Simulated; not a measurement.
Relaxations of different proposals for one formula. [BH4O3]+, drawn as OB(O)[OH2+]. Multiplicity 1 throughout.

Each start was first relaxed at a cheaper level, as named. Atoms are numbered as in the pre-relaxed start A:

```xyz
8

O      1.1638    -0.9599    -0.3982
B     -0.1034     0.9045     0.0520
O      1.1511     0.4863    -0.1743
O     -1.0975    -0.1574     0.0757
H      2.0791    -1.1704    -0.1080
H     -0.4242     2.0306     0.2277
H     -0.7258    -1.0794     0.0130
H     -2.0431    -0.0545     0.3121
```
Charge +1, spin multiplicity 1.

Method: frozen-core MP2/def2-TZVP, restricted.

```json
[
 {"": "A", "start": "positions of B2 and O3 exchanged; pre-relaxed with PBE/def2-TZVP", "first stationary point": "minimum", "final structure": "OOB[OH2+]", "point group": "C1", "ΔE (kcal/mol)": "115.3"},
 {"": "B", "start": "every atom displaced at random, sigma 0.10 A; pre-relaxed with PBE/def2-TZVP", "first stationary point": "minimum", "final structure": "same bonds", "point group": "C1", "ΔE (kcal/mol)": "0.0"},
 {"": "C", "start": "positions of O1 and B2 exchanged; pre-relaxed with PBE/def2-TZVP", "first stationary point": "minimum of the loosely bound pieces", "final structure": "complex of BH2O2 + H2O (closest contact O···H 1.5 Å, total charge +1), O.[H]/B=[O+]/O", "point group": "Cs", "ΔE (kcal/mol)": "162.5"}
]
```

ΔE is the electronic energy of the final structure above the lowest one found. Bonds are judged by distance (1.2 times the sum of covalent radii, 1.32 for bridging hydrogen, 1.5 where pieces are held stiffly; atoms across a flat four-ring of two O, N, S or halogen bridges, and doubly bridged s-block atoms, are not joined). An optimiser finds the nearest stationary point, so a lower structure may exist.
C: Which piece holds the charge is not read from the run.
C: Distances between the pieces and their soft modes are only loosely converged.
